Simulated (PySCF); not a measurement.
Species: C7H4ClO2 (doublet state).
Atom-mapped SMILES: `[O:1]=[C:2]([OH:3])[c:4]1[cH:5][c:6][c:7]([Cl:8])[cH:9][cH:10]1` (hydrogens: H11 on O3; H12 on C5; H13 on C9; H14 on C10)

Computed with PBE0-D3(BJ)/def2-SVP geometry optimisation, gas phase (PySCF).

Question: Give the optimised bond lengths and angles.

Answer: 
| bond | length (Å) | order |
| --- | --- | --- |
| O1=C2 | 1.205 | double |
| C2–O3 | 1.339 | single |
| C2–C4 | 1.486 | single |
| C4–C5 | 1.406 | aromatic |
| C5–C6 | 1.369 | aromatic |
| C6–C7 | 1.378 | aromatic |
| C7–Cl8 | 1.725 | single |
| C7–C9 | 1.401 | aromatic |
| C9–C10 | 1.392 | aromatic |
| C4–C10 | 1.400 | aromatic |
| O3–H11 | 0.969 | single |
| C5–H12 | 1.093 | single |
| C9–H13 | 1.092 | single |
| C10–H14 | 1.091 | single |

Orders are formal, as drawn. A selection of angles:
| angle | degrees |
| --- | --- |
| O1–C2–O3 | 122.8 |
| O1–C2–C4 | 124.2 |
| O3–C2–C4 | 113.0 |
| C2–C4–C5 | 117.6 |
| C2–C4–C10 | 122.5 |
| C5–C4–C10 | 120.0 |
| C4–C5–C6 | 116.9 |
| C5–C6–C7 | 125.1 |
| C6–C7–Cl8 | 121.5 |
| C6–C7–C9 | 117.7 |
| Cl8–C7–C9 | 120.8 |
| C7–C9–C10 | 119.4 |
| C4–C10–C9 | 120.9 |
| H11–O3–C2 | 106.4 |

Torsions: O1–C2–C4–C5 0° (synperiplanar); H11–O3–C2–O1 0° (synperiplanar).

C7 (carbon bonded to 2 C and Cl) is planar (angles 121.5°, 120.8° and 117.7°, sum 360.0°, 0.00 Å off the plane of its three neighbours). Of the pairs four or more bonds apart, O3···H14 is among the closest relative to their van der Waals radii: 2.42 Å, 89 % of the sum of Bondi's values. C4 (carbon bonded to 3 C) is planar (angles 122.5°, 120.0° and 117.6°, sum 360.0°, 0.00 Å off the plane of its three neighbours). C9 (carbon bonded to 2 C and H) is planar (angles 121.2°, 119.4° and 119.4°, sum 360.0°, 0.00 Å off the plane of its three neighbours). C2 (carbon bonded to C and 2 O) is planar (angles 124.2°, 122.8° and 113.0°, sum 360.0°, 0.00 Å off the plane of its three neighbours). The 2 C–O bonds span 1.205 Å (O1=C2, drawn double) to 1.339 Å (C2–O3, drawn single), a spread of 0.134 Å. The 10 heavy atoms lie in one plane (0.001 Å rms).

Point group: Cs (every atom within 0.08 Å of its image). No PBE0-D3(BJ)/def2-SVP frequencies stand behind this structure, so it isn't proved a minimum. ⟨S²⟩ = 0.762 (exact for a doublet: 0.75). Torsions: O1–C2–O3–H 0°, O1–C2–C4–C5 0°.

One conformer stands for the species.

The PBE0-D3(BJ)/def2-SVP geometry optimisation behind this (14 atoms in its input) took 2 min of wall time on one thread (processor not recorded).
